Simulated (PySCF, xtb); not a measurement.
In2(mu-Cl)2(F)4 (Cl₂F₄In₂), SMILES [In]([F])([Cl])[F].[F][In]([F])[Cl] (of the two monomers; the molecule is their bridged dimer), neutral, multiplicity 1.

GFN2-xTB in xtb at its own geometry gives an orbital gap of 3.46 eV and a dipole moment of 0.00 D.

Coordinates come from a B3LYP-D3(BJ)/def2-SVP optimisation. The isomer is the one that the SMILES or the coordinates give; other isomers of the formula were not compared. The def2 effective core potentials stand for the cores of In; spin–orbit coupling is left out.

Question: What does CAM-B3LYP/def2-TZVP (PySCF) give? (An estimate is asked for; the answer gives what the named calculation found.)

Answer: gap 9.49 eV (levels -12.25 and -2.76 eV), dipole 0.00 D.
